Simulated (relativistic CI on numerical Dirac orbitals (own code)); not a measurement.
Radial Dirac CI calculation of U III.

Command:

```sh
python run_levels.py task.json out
```

Input:

```
atom U  Z=92  charge=2  electrons=90
nucleus A=238  rms_radius_fm=5.8571
hamiltonian dirac-coulomb  breit=on  qed=on  c_scale=1
orbitals kli  potential=per-configuration
slater_scale 1
correlation none
mixing on
grid step=0.0125 r_max=86.5
scf mixing=0.4 start=green max_iterations=150 tolerance=2e-08 node_fill=0.05
configurations
  [Rn] 5f4
end
```

Output:

```
SCF 1: [Rn] 5f4
 iter      energy (Ha)   residual   last orbital (Ha)
    1    -28007.173736   2.93e+00     -2.25856
    2    -28047.721049   1.03e+00     -1.44825
    3    -28051.037552   3.73e-01     -1.32290
    4    -28051.444043   1.47e-01     -1.41004
    5    -28051.500697   7.18e-02     -1.37929
    6    -28051.509332   1.17e-02     -1.34033
    7    -28051.510687   6.48e-03     -1.34314
    8    -28051.512392   8.20e-04     -1.34718
    9    -28051.512269   9.44e-05     -1.34679
   10    -28051.512250   1.26e-05     -1.34673
   11    -28051.512252   2.22e-07     -1.34674
   12    -28051.512252   1.92e-07     -1.34674
   13    -28051.512252   2.58e-09     -1.34674
orbital energies (Ha): 5p3/2 -7.5482  5d3/2 -4.2660  5d5/2 -3.9772  6s -2.2914  6p1/2 -1.6573  6p3/2 -1.3467  5f5/2 -0.6711  5f7/2 -0.6438
configuration averages (Ha): Dirac-Coulomb, Breit, QED
  5f4                         -28051.512252   37.561303   26.431512
levels: no., configuration, term, J, E (cm-1), weight
   1 5f4                    5I   4                0.0  0.92
   2 5f4                    5I   5             2398.0  0.96
   3 5f4                    5I   6             4816.1  0.95
   4 5f4                    5I   7             7149.6  0.91
   5 5f4                    5I   8             9371.1  0.82
   6 5f4                    5F   1            10779.8  0.87
   7 5f4                    5F   2            10940.6  0.71
   8 5f4                    5F   3            12564.6  0.83
   9 5f4                    5F   4            12602.5  0.27
  10 5f4                    5S   2            13514.9  0.75
  11 5f4                    3K   6            13857.4  0.93
  12 5f4                    5G   2            14679.5  0.78
  13 5f4                    3K   7            15086.0  0.50
  14 5f4                    5G   3            15116.9  0.56
lowest total energy -27987.664178 Ha
end: converged
```

With so few configurations and no correlation, terms lie too far apart (by 10 to 50 % or more near neutrality), their order can be wrong, and levels of other configurations are missing. Terms and fine structure of an open d or f shell near neutrality can be off by tens of per cent either way.

Run time about 0.2 s of CPU on one thread of Neoverse-V1 (shared host).
